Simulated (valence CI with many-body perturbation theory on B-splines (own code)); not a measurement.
**Rn¹⁵⁺: key properties**

Method: valence CI with perturbative core correlation (CI+MBPT): three valence electrons over a frozen Dirac-Fock core [Xe] 4f14, radial functions for each j: 7 s, 7 p, 8 d, 6 f, 4 g, 1 h, with the one-electron correlation potential Σ1 (screened to all orders), the two-electron term Σ2, the three-electron term Σ3, Breit, model QED; selected single and double excitations, second order for the rest, scaled by the run's own slope (own B-spline code, finite nucleus).

No measured levels were compared; by estimate terms of the open shell hold to 2 to 4 % of their energy, and close levels can change places. Excitations out of the core, of the other parity, are not computed and may begin above about 61.6 eV (a cautious bound); beyond it only levels of the ground parity were kept, without lifetimes.

Levels are named by their leading jj configuration (3d3/2^4 stands for four electrons in 3d with j = 3/2), which in mixed levels can hold well under half, so a name can repeat and another be missing.

Rates and lifetimes use the calculated energies. Strong lines usually hold to 10 to 20 %, long lifetimes can be off by a factor of two.

(1) What is the ground level?

(2) Name the longest-lived excited levels whose lifetime is computed, and their main decay.

(3) How well does LS coupling describe the low levels?

(4) What is the ionisation energy?

Answers

(1) (5d3/2^3) J=3/2, composition 58 % 5d3 4F + 31 % 5d3 2D + 8 % 5d3 2P, g = 0.639.

(2) (5d3/2^2 5d5/2) J=9/2 at 52103 cm⁻¹ lives 6.22 s, mostly by M1 to (5d3/2^2 5d5/2) J=7/2.

(3) Among the lowest 20 levels the leading LS term, summed over configurations, holds 61 % on average. For single configurations the figures are 61 % in LS and 90 % in jj coupling. Terms mix most in the J = 3/2 level at 98904 cm⁻¹, where the leading one holds 41 %.

(4) 318.31 eV; NIST lists 317 ± 3 eV (theoretical).

The run behind this took 93 s of wall time on one thread of Intel Xeon at 2.3 GHz. The host was shared, so the time is rough.
